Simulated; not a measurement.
**Nudged elastic band run: ClH4O2PSi**

Input:

```yaml
crystal:
  periodic: [false, false, false]
  atoms:
    - { symbol: O, position_ang: [-0.024476, 1.76372, 0.114046] }
    - { symbol: P, position_ang: [0.492661, 0.753995, -1.208479] }
    - { symbol: Si, position_ang: [-0.063969, -1.172777, -0.024579] }
    - { symbol: O, position_ang: [-0.278174, -0.610117, 1.532963] }
    - { symbol: Cl, position_ang: [-1.842977, -1.96014, -0.823805] }
    - { symbol: H, position_ang: [-0.656737, 2.419359, -0.242088] }
    - { symbol: H, position_ang: [1.883433, 0.660892, -0.820535] }
    - { symbol: H, position_ang: [0.941205, -2.27523, -0.046842] }
    - { symbol: H, position_ang: [-0.362467, 0.374099, 1.502219] }
basis:
  gaussian: { orbitals: def2-SVP }
hamiltonian:
  xc: blyp
neb:
  order_check: false
  images: 5
  f_tol: 0.05
  max_iterations: 60
  final_atoms:
    - { symbol: O, position_ang: [-0.01047622, 1.40563583, 0.22397904] }
    - { symbol: P, position_ang: [0.50391232, 0.77132576, -1.37350197] }
    - { symbol: Si, position_ang: [-0.06798248, -1.55012316, -0.81027889] }
    - { symbol: O, position_ang: [0.03014623, -0.95215496, 1.11899578] }
    - { symbol: Cl, position_ang: [-2.19984211, -1.0574017, -0.87208209] }
    - { symbol: H, position_ang: [-0.92883667, 1.72945351, 0.10828382] }
    - { symbol: H, position_ang: [1.88696985, 0.68262137, -0.9593086] }
    - { symbol: H, position_ang: [0.89938378, -1.16516546, 1.52075234] }
    - { symbol: H, position_ang: [-0.02477571, 0.08960983, 1.02606056] }
  initial_path:
    images:
      - { positions_ang: [[-0.024476, 1.76372, 0.114046], [0.492661, 0.753995, -1.208479], [-0.063969, -1.172777, -0.024579], [-0.278174, -0.610117, 1.532963], [-1.842977, -1.96014, -0.823805], [-0.656737, 2.419359, -0.242088], [1.883433, 0.660892, -0.820535], [0.941205, -2.27523, -0.046842], [-0.362467, 0.374099, 1.502219]] }
      - { positions_ang: [[-0.04450248, 1.75466258, 0.04755049], [0.51987892, 0.7645057, -1.1930709], [-0.05721916, -1.18198843, -0.12886057], [-0.1437872, -0.72909391, 1.45757697], [-1.8873419, -1.81948432, -0.81013931], [-0.74339238, 2.36130223, -0.32368564], [1.89385229, 0.70724904, -0.7540281], [0.8227848, -2.13965291, 0.14881048], [-0.27177387, 0.23630103, 1.53874659]] }
      - { positions_ang: [[-0.06452897, 1.74560516, -0.01894503], [0.54709683, 0.77501639, -1.17766279], [-0.05046932, -1.19119986, -0.23314215], [-0.00940041, -0.84807082, 1.38219094], [-1.9317068, -1.67882864, -0.79647362], [-0.83004776, 2.30324545, -0.40528328], [1.90427158, 0.75360608, -0.6875212], [0.7043646, -2.00407582, 0.34446295], [-0.18108074, 0.09850305, 1.57527417]] }
      - { positions_ang: [[-0.08455545, 1.73654774, -0.08544054], [0.57431475, 0.78552709, -1.16225469], [-0.04371949, -1.20041129, -0.33742372], [0.12498639, -0.96704772, 1.30680491], [-1.9760717, -1.53817296, -0.78280793], [-0.91670315, 2.24518868, -0.48688092], [1.91469087, 0.79996312, -0.6210143], [0.5859444, -1.86849873, 0.54011543], [-0.09038762, -0.03929492, 1.61180176]] }
      - { positions_ang: [[-0.05986237, 1.62624377, 0.01769932], [0.55084727, 0.78079331, -1.23267045], [-0.05180715, -1.31698191, -0.49504211], [0.09337301, -0.96208347, 1.24420187], [-2.05066184, -1.37791587, -0.81256598], [-0.92074765, 2.07327696, -0.28849267], [1.90545053, 0.7608492, -0.73377907], [0.69042419, -1.63405431, 0.8669944], [-0.06851698, 0.00367333, 1.41655469]] }
      - { positions_ang: [[-0.0351693, 1.5159398, 0.12083918], [0.5273798, 0.77605954, -1.30308621], [-0.05989482, -1.43355254, -0.6526605], [0.06175962, -0.95711922, 1.18159882], [-2.12525197, -1.21765879, -0.84232404], [-0.92479216, 1.90136523, -0.09010443], [1.89621019, 0.72173528, -0.84654383], [0.79490399, -1.39960989, 1.19387337], [-0.04664635, 0.04664158, 1.22130763]] }
      - { positions_ang: [[-0.01047622, 1.40563583, 0.22397904], [0.50391232, 0.77132576, -1.37350197], [-0.06798248, -1.55012316, -0.81027889], [0.03014623, -0.95215496, 1.11899578], [-2.19984211, -1.0574017, -0.87208209], [-0.92883667, 1.72945351, 0.10828382], [1.88696985, 0.68262137, -0.9593086], [0.89938378, -1.16516546, 1.52075234], [-0.02477571, 0.08960983, 1.02606056]] }
```

Command:

```bash
$ dft run input.yaml --threads 2 --pin off --max-ram 3072MiB --backend cpu --events-out ev --progress --plain --runs-dir out
```

Output, in part (warnings, iteration lines, the closing report on the highest movable image, with atoms numbered from 0):

```
NEB end point (image 0): max|allowed force component| = 7.946e-3 eV/Å (the criterion of neb.relax_end_points is 1.000e-2)
NEB end point (image 6): max|allowed force component| = 1.236e-2 eV/Å (the criterion of neb.relax_end_points is 1.000e-2)
NEB iter   1: max|band force component| = 8.590e0 eV/Å  barrier→ = 4.6901 eV  barrier← = 3.2033 eV  Δτ_max = 0.1991 Å  (197 SCF iters)
NEB iter   2: max|band force component| = 3.069e0 eV/Å  barrier→ = 3.1145 eV  barrier← = 1.6277 eV  Δτ_max = 0.2000 Å  (172 SCF iters)
NEB iter   3: max|band force component| = 1.368e0 eV/Å  barrier→ = 2.6097 eV  barrier← = 1.1229 eV  Δτ_max = 0.1240 Å  (172 SCF iters)
NEB iter   4: max|band force component| = 8.371e-1 eV/Å  barrier→ = 2.4697 eV  barrier← = 0.9830 eV  Δτ_max = 0.1346 Å  (152 SCF iters)
NEB iter   5: max|band force component| = 5.930e-1 eV/Å  barrier→ = 2.3514 eV  barrier← = 0.8646 eV  Δτ_max = 0.2000 Å  (150 SCF iters)
NEB iter   6: max|band force component| = 9.429e-1 eV/Å  barrier→ = 2.5039 eV  barrier← = 1.0172 eV  Δτ_max = 0.0981 Å  (167 SCF iters)
NEB iter   7: max|band force component| = 6.239e-1 eV/Å  barrier→ = 2.5480 eV  barrier← = 1.0613 eV  Δτ_max = 0.1003 Å  (151 SCF iters)
NEB iter   8: max|band force component| = 9.687e-1 eV/Å  barrier→ = 2.5766 eV  barrier← = 1.0898 eV  CI = image 3  Δτ_max = 0.2000 Å  (149 SCF iters)
NEB iter   9: max|band force component| = 6.302e-1 eV/Å  barrier→ = 2.7365 eV  barrier← = 1.2498 eV  CI = image 3  Δτ_max = 0.1163 Å  (159 SCF iters)
NEB iter  10: max|band force component| = 5.115e-1 eV/Å  barrier→ = 2.7318 eV  barrier← = 1.2450 eV  CI = image 3  Δτ_max = 0.0642 Å  (149 SCF iters)
NEB iter  11: max|band force component| = 1.547e-1 eV/Å  barrier→ = 2.7304 eV  barrier← = 1.2437 eV  CI = image 3  Δτ_max = 0.0260 Å  (147 SCF iters)
NEB iter  12: max|band force component| = 1.170e-1 eV/Å  barrier→ = 2.7276 eV  barrier← = 1.2408 eV  CI = image 3  Δτ_max = 0.0263 Å  (147 SCF iters)
NEB iter  13: max|band force component| = 6.347e-2 eV/Å  barrier→ = 2.7258 eV  barrier← = 1.2391 eV  CI = image 3  Δτ_max = 0.0106 Å  (152 SCF iters)
NEB iter  14: max|band force component| = 3.780e-2 eV/Å  barrier→ = 2.7255 eV  barrier← = 1.2387 eV  CI = image 3  Δτ_max = 0.0000 Å  (301 SCF iters)
Total energy: -33834.40812919 eV, -1243.3915649620 hartree
Atom 0 at     0.168076     1.625295     0.269178 Å, force     0.004951    -0.015011    -0.024404 eV/Å
Atom 1 at     0.408423     0.859587    -1.290680 Å, force    -0.008496     0.018522     0.037774 eV/Å
Atom 2 at    -0.008516    -1.356222    -0.450614 Å, force     0.021135     0.002352    -0.020513 eV/Å
Atom 3 at    -0.338362    -0.758424     1.294549 Å, force    -0.007999     0.019128     0.022388 eV/Å
Atom 4 at    -1.902905    -1.899386    -1.248696 Å, force    -0.013100    -0.003151    -0.006109 eV/Å
Atom 5 at    -0.625613     2.194025     0.201975 Å, force     0.001314    -0.000056    -0.010431 eV/Å
Atom 6 at     1.836148     0.717904    -1.134174 Å, force    -0.001629    -0.001370    -0.006279 eV/Å
Atom 7 at     0.626917    -1.648787     1.034123 Å, force     0.005720    -0.012403     0.006200 eV/Å
Atom 8 at    -0.075669     0.219810     1.307239 Å, force    -0.001895    -0.008011     0.001375 eV/Å
Dipole moment:     0.179934     0.478611     0.052350 e Å
```

The run converged. Neighbouring images differ by up to 1.6 eV, so the band resolves the path poorly. A vibrational analysis at the climbing image gives one clearly imaginary mode, 1365i cm⁻¹: a first-order saddle point. The orbitals stay closed-shell, which can raise the energy where a bond breaks towards radicals; this wasn't checked here.

Final band (atoms are numbered from 1 in the order of the input):

```
image  path coordinate (Å)  energy (eV)  Si3–H8 (Å)  O4–H8 (Å)
    0                 0.00         0.00        1.49       2.60
    1                 0.68         0.07        1.49       2.54
    2                 1.36         1.09        1.49       2.03
    3                 2.04         2.73        1.64       1.34
    4                 2.68         1.71        2.20       0.99
    5                 3.31         1.50        2.54       0.98
    6                 3.95         1.49        2.55       0.98
```

Time of the run: 2.1 min on 2 threads of Arm Neoverse V2 (shared host), peak memory 0.14 GiB.
